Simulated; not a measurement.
Values are calculated unless marked as measured or tabulated.
U II, 91 electrons, occupied as [Hg] 5f3 6p5 7s2 7p1 (not the ground configuration). Code: a radial shooting solver on a logarithmic mesh with Libxc functionals. Model: Dirac Kohn-Sham, LDA (Slater exchange, Perdew-Wang correlation), spin-unpolarised, spherical densities, finite nucleus; open shells fill j = l - 1/2 first; Fermi nuclear charge, rms radius 5.8571 fm.

Spin-orbit splittings of the eigenvalues, e(l+1/2) - e(l-1/2), with zeta = 2 splitting/(2l+1) and mean radii in bohr:

| shell | occ. | splitting (eV) | zeta (eV) | <r> j=l-1/2 | <r> j=l+1/2 |
|---|---|---|---|---|---|
| 2p | 6 | 3823 | 2548 | 0.04578 | 0.05600 |
| 3p | 6 | 880.6 | 587.0 | 0.1383 | 0.1567 |
| 3d | 10 | 178.9 | 71.55 | 0.1351 | 0.1405 |
| 4p | 6 | 229.8 | 153.2 | 0.3184 | 0.3551 |
| 4d | 10 | 42.30 | 16.92 | 0.3518 | 0.3628 |
| 4f | 14 | 11.02 | 3.149 | 0.3521 | 0.3575 |
| 5p | 6 | 54.68 | 36.45 | 0.6945 | 0.7742 |
| 5d | 10 | 8.098 | 3.239 | 0.8682 | 0.8965 |
| 5f | 3 | 0.8899 | 0.2543 | 1.393 | 1.428 |
| 6p | 5 | 9.388 | 6.259 | 1.624 | 1.843 |
| 7p | 1 | 1.285 | 0.8566 | 4.155 | 4.654 |

Time and hardware: the run behind this took 0.21 s on one thread (processor not recorded).
